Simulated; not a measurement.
A set of 12 reactions (isomerisation), with CCSD(T)/CBS values in kJ/mol:

```json
{"reaction": "`CC[Si]O[SiH3]` → `O/C=C/[SiH2][SiH3]`", "ΔE": "193.7"}
{"reaction": "`CCC(=O)CC(=O)CC` → `CCC(=O)/C=C(\\O)CC`", "ΔE": "-13.4"}
{"reaction": "`CCC(=O)CC(=O)CC` → `CC(C)(C)C(=O)CC=O`", "ΔE": "26.3"}
{"reaction": "`BN(CC)C(C)(C)C` → `CC(C)B(N)C(C)C`", "ΔE": "-98.6"}
{"reaction": "`CBC[SiH2]C` → `B[Si](C)(C)C`", "ΔE": "59.5"}
{"reaction": "`O[SiH](Cl)[SiH2]F` → `F[SiH](Cl)O[SiH3]`", "ΔE": "-150.0"}
{"reaction": "`C=CC(=O)OCC` → `CC(=O)CC(C)=O`", "ΔE": "-24.6"}
{"reaction": "`C#[C][Al]([CH3])[CH3]` → `CC1=[C]([AlH2])C1`", "ΔE": "165.3"}
{"reaction": "`CCC(=O)CC(=O)CC` → `CC(=O)CC(=O)C(C)C`", "ΔE": "-0.3"}
{"reaction": "`BO[SiH](C)F` → `FBOC[SiH3]`", "ΔE": "208.7"}
{"reaction": "`CC1=N[SiH2]1` → `C[SiH2]C#N`", "ΔE": "-149.1"}
{"reaction": "`CC(C)[NH][Hf]([Cl])([Cl])[Cl]` → `CC[N](C)[Hf]([Cl])([Cl])[Cl]`", "ΔE": "39.2"}
```

Program: an electronic-structure code. Geometries: PBE0-D4/def2-TZVP. ΔE: electronic, gas phase. CCSD(T)/CBS adds triple-zeta CCSD(T) − MP2 to the extrapolated MP2 energy (def2 sets, frozen cores). Double bonds are as drawn, so ΔE can hold a change between cis and trans. DFT in def2-TZVPP. B3LYP here is the variant with VWN-RPA as its local correlation; programs differ in this. Elements past krypton have def2 core potentials. For Hf outer-core shells are correlated without core-valence functions, which leaves a few kJ/mol of doubt a bond. One conformer a species, not always the lowest.

Q: Give the mean, mean absolute and largest difference (level minus CCSD(T)/CBS, kJ/mol) for: PBE-D4, r2SCAN-D4, PBE0-D4, B3LYP-D4, ωB97M-V, PBE, r2SCAN, PBE0, MP2/def2-TZVPP, SCS-MP2/def2-TZVPP, CCSD(T)/def2-TZVPP, MP2/def2-QZVPP, SCS-MP2/def2-QZVPP, HF/CBS(def2). (Estimate.)

A: the program gave:
```json
{"level": "PBE-D4", "mean": "-4.6", "mean absolute": "17.3", "largest": "-35.3"}
{"level": "r2SCAN-D4", "mean": "-2.8", "mean absolute": "10.1", "largest": "-25.7"}
{"level": "PBE0-D4", "mean": "-3.9", "mean absolute": "13.8", "largest": "-33.8"}
{"level": "B3LYP-D4", "mean": "-2.0", "mean absolute": "5.8", "largest": "-12.2"}
{"level": "ωB97M-V", "mean": "0.0", "mean absolute": "4.2", "largest": "-9.6"}
{"level": "PBE", "mean": "-4.3", "mean absolute": "18.5", "largest": "-39.8"}
{"level": "r2SCAN", "mean": "-2.6", "mean absolute": "10.5", "largest": "-26.7"}
{"level": "PBE0", "mean": "-3.6", "mean absolute": "14.8", "largest": "-32.1"}
{"level": "MP2/def2-TZVPP", "mean": "-1.8", "mean absolute": "4.5", "largest": "-8.3"}
{"level": "SCS-MP2/def2-TZVPP", "mean": "-1.8", "mean absolute": "5.3", "largest": "-16.6"}
{"level": "CCSD(T)/def2-TZVPP", "mean": "-1.6", "mean absolute": "2.5", "largest": "-7.3"}
{"level": "MP2/def2-QZVPP", "mean": "-0.7", "mean absolute": "4.4", "largest": "9.9"}
{"level": "SCS-MP2/def2-QZVPP", "mean": "-0.8", "mean absolute": "4.8", "largest": "-13.2"}
{"level": "HF/CBS(def2)", "mean": "-0.6", "mean absolute": "11.9", "largest": "-29.5"}
```

The largest T1 diagnostic in the set is 0.015, for `CC1=N[SiH2]1` (customary mark 0.02).

CCSD(T)/CBS is a level of theory with its own doubt, and the functionals carry their triple-zeta basis error, so these figures describe this set and don't rank the functionals.

Wall-clock times of runs on species here (9 to 24 atoms): PBE-D4/def2-TZVPP single point (22 runs), 1.9 to 12 s each on 2 to 8 threads, plus one NVIDIA H100 GPU for 9 of the runs; r2SCAN-D4/def2-TZVPP single point (22 runs), 2.7 to 11 s each on 2 to 8 threads, plus one NVIDIA H100 GPU for 9 of the runs; B97M-V/def2-TZVPP single point (15 runs), 4.1 to 14 s each on 2 to 8 threads, plus one NVIDIA H100 GPU for 7 of the runs; wB97M-V/def2-TZVPP single point (22 runs), 4.1 to 19 s each on 2 to 8 threads, plus one NVIDIA H100 GPU for 9 of the runs; PBE0-D4/def2-TZVP relaxation (22 runs), 13 s to 1.9 min each on 2 to 8 threads, plus one NVIDIA H100 GPU for 9 of the runs; PBE0-D4/def2-TZVP vibrational analysis (10 runs), 89 s to 4.7 min each on 2 to 8 threads, plus one NVIDIA H100 GPU for 2 of the runs. They ran on various AMD EPYC, Arm Neoverse and Intel Xeon processors (where recorded). Some hosts and some GPUs were shared, and the program was a development build.
